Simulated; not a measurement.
## An elementary step

Start structure (SnH7OF, singlet), relaxed at PBE0-D4/def2-TZVP:

```json
{"atom": "Sn1", "x (Å)": "-0.7244", "y (Å)": "-1.3611", "z (Å)": "-0.2114"}
{"atom": "H2", "x (Å)": "0.9706", "y (Å)": "-1.0515", "z (Å)": "-0.2240"}
{"atom": "H3", "x (Å)": "-0.8493", "y (Å)": "-2.9810", "z (Å)": "-0.7548"}
{"atom": "H4", "x (Å)": "-1.3277", "y (Å)": "-1.2454", "z (Å)": "1.3665"}
{"atom": "H5", "x (Å)": "-1.5074", "y (Å)": "-0.3515", "z (Å)": "-1.3292"}
{"atom": "H6", "x (Å)": "0.5630", "y (Å)": "1.8275", "z (Å)": "0.5327"}
{"atom": "O7", "x (Å)": "-0.3319", "y (Å)": "1.5414", "z (Å)": "0.7515"}
{"atom": "H8", "x (Å)": "1.8540", "y (Å)": "0.2799", "z (Å)": "-0.2942"}
{"atom": "F9", "x (Å)": "2.2672", "y (Å)": "1.1183", "z (Å)": "-0.2473"}
{"atom": "H10", "x (Å)": "-0.9142", "y (Å)": "2.2233", "z (Å)": "0.4104"}
```

The step: SnH₄ + H₂O + HF → SnH₃F ([F][SnH3]) + H₂O + H₂; bonds formed: Sn1–F9, H2–H8; bonds broken: Sn1–H2, H8–F9. Computed with an electronic-structure code (basis: def2-TZVPP and def2-QZVPP); correlated methods freeze the cores. Filled d shells of the heavier atoms are correlated. Core potentials replace the inner electrons of the atoms past krypton. The def2 sets are not built for correlating such inner shells, so the correlated values are less sure here. Extrapolation: Hartree–Fock as exp(−7.88 √X), correlation as X^−2.97. Energies below are by CCSD(T) at an estimated basis limit (MP2 extrapolated from triple and quadruple zeta, plus CCSD(T) − MP2 in triple zeta).

Question: What are the electronic barrier and the energy of the step, from the start structure to the end structure? (Judge from chemistry; the value comes from the calculation.)

Answer: The calculation gives: Barrier 1.255 eV; step energy -0.342 eV (downhill); reverse barrier, their difference, 1.597 eV. Barrier and step energy count from the start structure, the reverse barrier from the end structure.

The saddle point: One imaginary mode of 1007i cm⁻¹.
```csv
pair,start (Å),saddle (Å),end (Å)
Sn1–F9,3.89,2.33,1.95
H2–H8,1.60,0.95,0.75
Sn1–H2,1.72,1.99,4.15
H8–F9,0.94,1.22,2.51
```

Zero-point energy (harmonic, PBE0-D4): ZPE is 1.694 eV at the start and 1.661 eV at the saddle, so the barrier goes from 1.255 to 1.222 eV.

No T1 diagnostic of these runs exceeds 0.014.

Labels in which every atom is bracketed show which atoms are joined, not bond orders.

For scale, one of the runs: CCSD(T)/def2-TZVPP, 210 basis functions, launched by `dft run in.yaml --threads 4 --pin off --events-out ev --progress --plain --max-ram 9574MiB`. Hardware: 4 CPU threads of an Arm Neoverse V2, shared host. Wall time 80 s; peak host memory 3.4 GiB.
